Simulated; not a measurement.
Reaction (ligand exchange at the Al–F bond): `C[NH][Al]([OH])[F]` + NH₃ → `C[NH][Al]([NH2])[OH]` + H–F

Program: an electronic-structure code. Geometries: PBE0-D4/def2-TZVP. ΔE: electronic, gas phase. CCSD(T)/CBS adds triple-zeta CCSD(T) − MP2 to the extrapolated MP2 energy (def2 sets, frozen cores). This one scheme is used for every species. Functionals use def2-TZVPP. Each species was taken in one conformer, which may not be the lowest.

**Question.** Is it downhill or uphill in electronic energy at CCSD(T)/CBS, and by how much? (Best estimate.)

**Answer.** The calculation gave: Uphill: ΔE = +104.1 kJ/mol.

**Question.** What do these levels give: r2SCAN-D4, ωB97X-V, PBE, MP2/def2-TZVPP, HF/def2-QZVPP, MP2/CBS(def2)? (Best estimate.)

**Answer.** The calculation gave: r2SCAN-D4 109.5, ωB97X-V 108.1, PBE 107.5, MP2/def2-TZVPP 105.5, HF/def2-QZVPP 116.6, MP2/CBS(def2) 103.5 kJ/mol.

Largest T1 diagnostic among the species: 0.011.

The D4 term adds −5.0 kJ/mol with B3LYP and −2.8 kJ/mol with PBE0; it sums over pairs of atoms, weighted by their polarisabilities, and B3LYP, whose exchange is more repulsive, gets the larger term. In def2-TZVPP, CCSD(T) changes the Hartree–Fock value by −9.8 kJ/mol (the triples alone add −1.4 kJ/mol) and MP2 changes it by −10.4 kJ/mol.

B3LYP here is the variant with VWN-RPA as its local correlation; programs differ in this.

Wall-clock times of runs on species here (2 to 12 atoms): PBE0-D4/def2-TZVPP single point (4 runs), 0.15 to 4 s each; CCSD(T)/def2-TZVPP single point (4 runs), 0.25 s to 3.7 min each. They ran on 2 to 4 threads of various AMD EPYC, Arm Neoverse and Intel Xeon processors (where recorded). Some hosts were shared, so the times are rough. The program was a development build.
